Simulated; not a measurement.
Gas-phase electronic energies from the program, PBE0-D4/def2-TZVP geometries. CCSD(T)/CBS adds triple-zeta CCSD(T) − MP2 to the extrapolated MP2 energy (def2 sets, frozen cores). This one scheme is used for every species. DFT in def2-TZVPP. Each species was taken in one conformer, which may not be the lowest.

Reaction (substitution at a C–O bond): `BOC(O)[SiH3]` + H–F → `OC(F)[SiH3]` + `BO`

```tsv
level	ΔE (kJ/mol)	difference from CCSD(T)/CBS
PBE0-D4	-7.2	-6.8
r2SCAN0-D4	-9.5	-9.1
ωB97X-V	-11.9	-11.5
PBE-QIDH	-5.0	-4.6
PBE	-14.7	-14.3
revPBE	-18.4	-18.0
CCSD/def2-SVP	-14.8	-14.4
SCS-MP2/def2-TZVPP	-3.2	-2.8
CCSD/def2-TZVPP	-4.7	-4.3
HF/def2-QZVPP	-19.5	-19.1
CCSD(T)/CBS	-0.4	0
```

Problem. What do rigid-rotor, harmonic-oscillator terms from PBE0-D4/def2-TZVP frequencies (298.15 K, 1 bar) make of the CCSD(T)/CBS value? (Estimate.)

Solution. Computed: ΔZPE = +5.1 kJ/mol, ΔH = +2.2 kJ/mol, ΔS = 21 J/(mol·K), ΔG = -3.9 kJ/mol.

Largest T1 diagnostic among the species: 0.014.

In def2-TZVPP, CCSD(T) changes the Hartree–Fock value by +17.9 kJ/mol (the triples alone add +2.4 kJ/mol) and MP2 changes it by +22.5 kJ/mol. From BLYP to BHLYP (50 % exact exchange), in def2-TZVPP and without D4, ΔE moves by +5.0 kJ/mol. Leaving LDA and LC-ωPBE aside and taking each functional with its dispersion term where it has one, the values, not all of them listed here, spread over 8.9 kJ/mol, from B97M-V to PBE-QIDH. LDA lies +9.1 kJ/mol from PBE without D4.

CCSD(T)/CBS has its own doubt, a few kJ/mol and more with outer-core shells, so smaller differences from it don't rank the levels.

Wall-clock times of runs on species here (2 to 12 atoms): PBE0-D4/def2-TZVPP single point (4 runs), 0.15 to 3.3 s each on 2 to 4 threads; r2SCAN0-D4/def2-TZVPP single point (4 runs), 0.45 to 5.5 s each on 2 to 4 threads; CCSD(T)/def2-QZVPP single point (2 runs), 0.75 to 37 s each on 2 threads; PBE0-D4/def2-TZVP vibrational analysis (4 runs), 1.2 s to 2.7 min each on 2 to 4 threads. The processor was Arm Neoverse V1 (where recorded). Some hosts were shared with other jobs. The program was a development build.
